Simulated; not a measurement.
Ideal-gas functions of `BrC1O[SiH2]1` at 800 K and 1 bar, from a frequency run at PBE0-D4/def2-TZVP.

Molar mass 139.02 g/mol, point group C1 (symmetry number 1), electronic degeneracy 1, moments of inertia 39.618, 291.768, 310.293 u Å². Harmonic wavenumbers (cm⁻¹, unscaled): 178, 308, 437, 627, 646, 668, 760, 822, 944, 1062, 1090, 1242, 2266, 2294, 3168.

Use S(trans) = R[1.5 ln M + 2.5 ln T − 1.1517]; rotational temperatures θ = 24.2544 K / I; S(rot) = R[ln(√π/σ · √(T³/θAθBθC)) + 1.5]; for each mode x = 1.438777 ν̃/T, S = R[x/(eˣ − 1) − ln(1 − e⁻ˣ)] and H = RT x/(eˣ − 1); 1 cm⁻¹ = 0.0119627 kJ/mol; R = 8.31446 J/(mol·K).

By hand: the entropy, in J/(mol·K).

Translation 190.9. Rotation: θ = 0.6122, 0.0831, 0.0782 K, giving 123.6. Vibration, mode by mode: 17.82, 13.33, 10.53, 7.74, 7.52, 7.27, 6.33, 5.78, 4.85, 4.09, 3.93, 3.17, 0.73, 0.70, 0.19, in all 94.0. Electronic 0.0. Sum 408.5 J/(mol·K).

By hand: H − E and G − E in kJ/mol, counted from the electronic energy.

Zero-point energy ½ × 16512 × 0.0119627 = 98.8; thermal vibration 41.3; translation, rotation and pV give 4 RT = 26.6. H − E = 166.7 kJ/mol, and G − E = 166.7 − 800 × 408.5/1000 = -160.1 kJ/mol.

Vibration gives 23 % of the entropy. The sum counts one conformer and one mirror image; others add a mixing term.

Wall times of runs on this molecule (7 atoms): PBE0-D4/def2-TZVP relaxation, 31 s; PBE0-D4/def2-TZVP vibrational analysis, 1.8 min. They ran on 2 threads of Arm Neoverse V2. The hosts were shared, so the times are rough. The program was a development build.
